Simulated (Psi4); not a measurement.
C2H6BClF2O, singlet, geometry from GFN2-xTB, atoms displaced at random by about 0.08 Å a coordinate; HF/STO-3G, gradient run with Psi4.

Input for Psi4:
```
memory 2 GB

molecule mol {
0 1
  B     0.361668    0.559227    0.448966
  F     1.485877    1.144343    0.221708
  F     0.123792    0.671510    1.727249
  Cl   -1.097583    1.337373   -0.654676
  C     0.900514   -1.413767   -1.318615
  O     0.316836   -0.960048    0.172612
  C    -0.873786   -1.725280    0.517311
  H     0.032838   -1.104199   -1.995289
  H     1.666021   -0.932025   -1.595256
  H     0.800617   -2.368159   -1.364676
  H    -0.695342   -2.840932    0.281140
  H    -1.541828   -1.660743    0.048642
  H    -0.919944   -1.587668    1.413815
symmetry c1
no_reorient
no_com
}

set basis sto-3g
set reference rhf

gradient('scf')
print_variables()
```

Output, abridged:

```
gradient() will perform analytic gradient computation.

   => Loading Basis Set <=

    Name: STO-3G
    Role: ORBITAL
    Keyword: BASIS

         ---------------------------------------------------------
                                   SCF
               by Justin Turney, Rob Parrish, Andy Simmonett
                          and Daniel G. A. Smith
                              RHF Reference
         ---------------------------------------------------------

  ==> Geometry <==

    Molecular point group: c1
    Full point group: C1

    Geometry (in Angstrom), charge = 0, multiplicity = 1:

       Center              X                  Y                   Z               Mass
    ------------   -----------------  -----------------  -----------------  -----------------
         B            0.361668000000     0.559227000000     0.448966000000    11.009305360000
         F            1.485877000000     1.144343000000     0.221708000000    18.998403162730
         F            0.123792000000     0.671510000000     1.727249000000    18.998403162730
         CL          -1.097583000000     1.337373000000    -0.654676000000    34.968852682000
         C            0.900514000000    -1.413767000000    -1.318615000000    12.000000000000
         O            0.316836000000    -0.960048000000     0.172612000000    15.994914619570
         C           -0.873786000000    -1.725280000000     0.517311000000    12.000000000000
         H            0.032838000000    -1.104199000000    -1.995289000000     1.007825032230
         H            1.666021000000    -0.932025000000    -1.595256000000     1.007825032230
         H            0.800617000000    -2.368159000000    -1.364676000000     1.007825032230
         H           -0.695342000000    -2.840932000000     0.281140000000     1.007825032230
         H           -1.541828000000    -1.660743000000     0.048642000000     1.007825032230
         H           -0.919944000000    -1.587668000000     1.413815000000     1.007825032230

  Running in c1 symmetry.

  Rotational constants: A =      0.07670  B =      0.05738  C =      0.05213 [cm^-1]
  Rotational constants: A =   2299.30619  B =   1720.17342  C =   1562.70864 [MHz]
  Nuclear repulsion =  407.316079913219994

  Charge       = 0
  Multiplicity = 1
  Electrons    = 66
  Nalpha       = 33
  Nbeta        = 33

  ==> Algorithm <==

  SCF Algorithm Type is DF.
  DIIS enabled.
  MOM disabled.
  Fractional occupation disabled.
  Guess Type is SAD.
  Energy threshold   = 1.00e-08
  Density threshold  = 1.00e-08
  Integral threshold = 1.00e-12

  ==> Primary Basis <==

  Basis Set: STO-3G
    Blend: STO-3G
    Number of shells: 29
    Number of basis functions: 45
    Number of Cartesian functions: 45
    Spherical Harmonics?: true
    Max angular momentum: 1

   => Loading Basis Set <=

    Name: (STO-3G AUX)
    Role: JKFIT
    Keyword: DF_BASIS_SCF

  ==> Integral Setup <==

  SCF_SUBTYPE=INCORE selected. In-core MEM_DF algorithm will be used.
  Using in-core AOs.

  ==> MemDFJK: Density-Fitted J/K Matrices <==

    J tasked:                   Yes
    K tasked:                   Yes
    wK tasked:                   No
    Algorithm:                 Core
    Schwarz Cutoff:           1E-12
    Mask sparsity (%):       3.5556
    Fitting Condition:        1E-10

   => Auxiliary Basis Set <=

  Basis Set: (STO-3G AUX)
    Blend: DEF2-UNIVERSAL-JKFIT
    Number of shells: 224
    Number of basis functions: 692
    Number of Cartesian functions: 821
    Spherical Harmonics?: true
    Max angular momentum: 4

  Minimum eigenvalue in the overlap matrix is 1.3535631990E-01.
  Reciprocal condition number of the overlap matrix is 5.3703614444E-02.
    Using symmetric orthogonalization.

  ==> Pre-Iterations <==

  SCF Guess: Superposition of Atomic Densities via on-the-fly atomic UHF (no occupation information).

   -------------------------
    Irrep   Nso     Nmo
   -------------------------
     A         45      45
[...]
  @DF-RHF Final Energy:  -827.10163663651929
    Total Energy =                       -827.1016366365192880
[...]

 ------------------------------------------------------------------------------------

         ------------------------------------------------------------
                                   SCF GRAD
                          Rob Parrish, Justin Turney,
                       Andy Simmonett, and Alex Sokolov
         ------------------------------------------------------------

  ==> Geometry <==

    Molecular point group: c1
    Full point group: C1

    Geometry (in Angstrom), charge = 0, multiplicity = 1:

       Center              X                  Y                   Z               Mass
    ------------   -----------------  -----------------  -----------------  -----------------
         B            0.361668000000     0.559227000000     0.448966000000    11.009305360000
         F            1.485877000000     1.144343000000     0.221708000000    18.998403162730
         F            0.123792000000     0.671510000000     1.727249000000    18.998403162730
         CL          -1.097583000000     1.337373000000    -0.654676000000    34.968852682000
         C            0.900514000000    -1.413767000000    -1.318615000000    12.000000000000
         O            0.316836000000    -0.960048000000     0.172612000000    15.994914619570
         C           -0.873786000000    -1.725280000000     0.517311000000    12.000000000000
         H            0.032838000000    -1.104199000000    -1.995289000000     1.007825032230
         H            1.666021000000    -0.932025000000    -1.595256000000     1.007825032230
         H            0.800617000000    -2.368159000000    -1.364676000000     1.007825032230
         H           -0.695342000000    -2.840932000000     0.281140000000     1.007825032230
         H           -1.541828000000    -1.660743000000     0.048642000000     1.007825032230
         H           -0.919944000000    -1.587668000000     1.413815000000     1.007825032230

  Nuclear repulsion =  407.316079913219994

  ==> Basis Set <==

  Basis Set: STO-3G
    Blend: STO-3G
    Number of shells: 29
    Number of basis functions: 45
    Number of Cartesian functions: 45
    Spherical Harmonics?: true
    Max angular momentum: 1

  ==> DFJKGrad: Density-Fitted SCF Gradients <==

    Gradient:                    1
    J tasked:                  Yes
    K tasked:                  Yes
    wK tasked:                  No
    Integrals threads:           1
    Schwarz Cutoff:          1E-12
    Fitting Condition:       1E-10

   => Auxiliary Basis Set <=

  Basis Set: (STO-3G AUX)
    Blend: DEF2-UNIVERSAL-JKFIT
    Number of shells: 224
    Number of basis functions: 692
    Number of Cartesian functions: 821
    Spherical Harmonics?: true
    Max angular momentum: 4

  -Total Gradient:
     Atom            X                  Y                   Z
    ------   -----------------  -----------------  -----------------
       1        0.048595854570    -0.038320088982    -0.011175294871
       2       -0.059917370389    -0.005983949796     0.050872360448
       3        0.037772965932     0.011034341441    -0.049474733233
       4       -0.016846015302     0.017398267316    -0.008607331986
       5        0.269844617747    -0.105959811555    -0.108054223030
       6       -0.053531798366     0.054100863856     0.136304294831
       7       -0.459073217955     0.163949843476    -0.019521809480
       8       -0.031821871069    -0.003675186158    -0.021332489961
       9       -0.165336920932    -0.087493718319     0.035436434244
      10       -0.017188299776     0.165390578117    -0.007255608297
      11       -0.014049051360    -0.042641829284    -0.026505864940
      12        0.424218931914    -0.092787133283     0.288430897499
      13        0.037332174978    -0.035012176816    -0.259116631221

  Variable Map:
  ----------------------------------------------------------------------------
[...]
  Array Variable Map:
  ----------------------------------------------------------------------------
[...]
[...]
```
